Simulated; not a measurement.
The numbers below are computed, except where a source is named.
Species: the iridium ion Ir24+. Configuration: [Kr] 4d10 4f7. Level of theory: Dirac Kohn-Sham, PBE, spin-unpolarised, spherical densities, finite nucleus; open shells fill j = l - 1/2 first; Fermi nuclear charge, rms radius 5.4032 fm (a radial shooting solver on a logarithmic mesh with Libxc functionals).

Radial electron density D(r) = 4 pi r^2 rho(r):

r (bohr),D(r) (e/bohr)
0.001745,21.13
0.002236,29.53
0.002842,40.01
0.003642,53.31
0.004668,68.64
0.005981,84.64
0.007604,98.49
0.009744,108.1
0.01249,110.4
0.01587,105.9
0.02034,99.14
0.02607,99.17
0.0334,112.4
0.04246,132.3
0.05441,142.3
0.06973,130.3
0.08936,113.1
0.1136,117.5
0.1456,131.1
0.1865,112.5
0.239,73.89
0.3039,66.02
0.3894,74.78
0.499,56.16
0.6344,24.09
0.8129,5.303
1.042,0.5688
1.335,0.02589

D(r) has 4 maxima, at r = 0.0118, 0.0540, 0.148, 0.386 bohr, and minima at 0.0231, 0.0968, 0.283 bohr, inside which lie 2.02, 11.16, 29.97 electrons.

Time and hardware: the calculation behind this took 0.11 s (wall time) on one thread (processor not recorded).
